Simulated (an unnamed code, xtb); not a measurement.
Final energies of [H5O6Si2]+, multiplicity 1 in kcal/mol relative to the start "flat 2D drawing taken as the geometry", each level at its own relaxed geometry (xtb for GFN2-xTB, else the unnamed code in def2-SVP; the unnamed code runs restricted). A star marks a level that ends at another structure (bonds, symmetry or shape) than PBE0. A few starts can't show that the lowest structure is among them.

PBE started from a stationary point reached with GFN2-xTB; PBE0 started from a stationary point reached with GFN2-xTB, and so inherits that basin.

The structure taken as zero, at PBE0/def2-SVP:

```xyz
13

O      0.5407    -1.7986     2.7262
Si     0.5821    -1.1766     1.2748
O      1.5541    -1.8802     0.2387
O     -0.2676     0.0920     0.8558
Si    -0.5354     0.8234    -0.6774
O     -0.4340     2.4263    -0.5416
O     -1.9829     0.3617    -1.2172
O      0.6742     0.0442    -1.5034
H     -0.0046    -1.4999     3.4666
H      1.5354    -1.4320    -0.6381
H      0.3514     2.9258    -0.2993
H     -2.7373     0.9613    -1.2225
H      0.7238     0.1524    -2.4625
```
Charge +1, spin multiplicity 1.

Some of these ends are very flat (a mode under 20 cm⁻¹), so their symmetry is not resolved and earns no star.

```json
[
 {"start": "flat 2D drawing taken as the geometry", "ends at PBE0 as": "same bonds (C1)", "GFN2-xTB": "0.0", "PBE": "0.0", "PBE0": "0.0"},
 {"start": "reference geometry (rough xTB geometry)", "ends at PBE0 as": "same bonds (C1); against the zero: sorted bond angles differing by up to 11°; O–Si–O–Si torsions 10/46/72/169/171° against 10/14/101/137/172°", "GFN2-xTB": "-1.7", "PBE": "-16.6*", "PBE0": "[?]"}
]
```

Q: Estimate the withheld PBE0 energies.

A: 
- reference geometry (rough xTB geometry), PBE0: 3.0

* reference geometry (rough xTB geometry), PBE: O[Si]1(O)O[Si](O)(O)[OH+]1 (Cs).
